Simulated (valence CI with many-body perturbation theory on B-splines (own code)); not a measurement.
**Sg100+: what each term of the Hamiltonian does**

Calculated by relativistic CI+MBPT: four valence electrons over a frozen Dirac-Fock core [He], a basis of 11 s, 11 p, 9 d, 7 f, 5 g, 2 h, 1 i functions for each j, with the one-electron correlation potential Σ1 (screened to all orders), the two-electron term Σ2, the three-electron term Σ3, Breit, model QED; selected single and double excitations, second order for the rest (own B-spline code, finite nucleus).

No measured spectrum was set against this ion. As an estimate, large intervals hold to a few tenths of a per cent, small ones and those within an open d or f shell to about a per cent. Among the levels kept, up to 270 cm⁻¹ of a level comes from second order outside the variational space, and about a tenth of that is noise between levels of different J, which matters for small intervals.

Each rung adds one term. CI alone is the Dirac-Coulomb CI over the frozen core; QED comes last and gives the full result, which names the levels. Energies are above (2s^2 2p1/2^2) J=0 on the same rung, in × 10³ cm⁻¹.

Levels are named by their leading jj configuration (3d3/2^4 stands for four electrons in 3d with j = 3/2), which in mixed levels can hold well under half, so a name can repeat and another be missing. Letters in brackets count levels of one name in rising energy.

| Level | CI alone |
| --- | --- |
| (2s^2 2p1/2 2p3/2) J=1 | 67606 |
| (2s^2 2p1/2 2p3/2) J=2 | 67903 |
| (2s 2p1/2^2 2p3/2) J=2 | 72083 |
| (2s 2p1/2^2 2p3/2) J=1 | 73191 |
| (2s^2 2p3/2^2) J=2 | 136068 |
| (2s^2 2p3/2^2) J=0 | 136726 |
| (2s 2p1/2 2p3/2^2) J=2 [a] | 139388 |
| (2s 2p1/2 2p3/2^2) J=3 | 140071 |
| (2s 2p1/2 2p3/2^2) J=0 | 140622 |
| (2s 2p1/2 2p3/2^2) J=2 [b] | 141251 |
| (2s 2p1/2 2p3/2^2) J=1 [a] | 141083 |
| (2s 2p1/2 2p3/2^2) J=1 [b] | 141141 |
| (2p1/2^2 2p3/2^2) J=2 | 145757 |
| (2p1/2^2 2p3/2^2) J=0 | 146424 |
| (2s 2p3/2^3) J=2 | 208661 |
| (2s 2p3/2^3) J=1 | 209768 |

(1) What do these energies become with core correlation, Breit and QED?

(2) How does the ionisation energy move along the ladder, and which term matters most?

Answers

(1) (2s^2 2p1/2 2p3/2) J=1 66706 (-899.74); (2s^2 2p1/2 2p3/2) J=2 66801 (-1102.7); (2s 2p1/2^2 2p3/2) J=2 71110 (-973.20); (2s 2p1/2^2 2p3/2) J=1 72327 (-863.94); (2s^2 2p3/2^2) J=2 134284 (-1783.5); (2s^2 2p3/2^2) J=0 135172 (-1553.5); (2s 2p1/2 2p3/2^2) J=2 [a] 137612 (-1776.1); (2s 2p1/2 2p3/2^2) J=3 137938 (-2132.8); (2s 2p1/2 2p3/2^2) J=0 139055 (-1566.9); (2s 2p1/2 2p3/2^2) J=2 [b] 139330 (-1921.2); (2s 2p1/2 2p3/2^2) J=1 [a] 139339 (-1744.4); (2s 2p1/2 2p3/2^2) J=1 [b] 139394 (-1746.8); (2p1/2^2 2p3/2^2) J=2 143994 (-1763.2); (2p1/2^2 2p3/2^2) J=0 144892 (-1532.0); (2s 2p3/2^3) J=2 206085 (-2576.3); (2s 2p3/2^3) J=1 207299 (-2468.8).

(2) CI alone 45103, + Σ1 45104, + Σ2 45104, + Σ3 45104, + Breit 44941, + QED 44926 eV. The largest step is Breit, -162 eV. NIST lists 44900 ± 500 eV (theoretical).

Timing: the calculation behind this took 2.6 min (wall time) on one thread of Arm Neoverse V2. The host was shared with other jobs, which can slow a run.
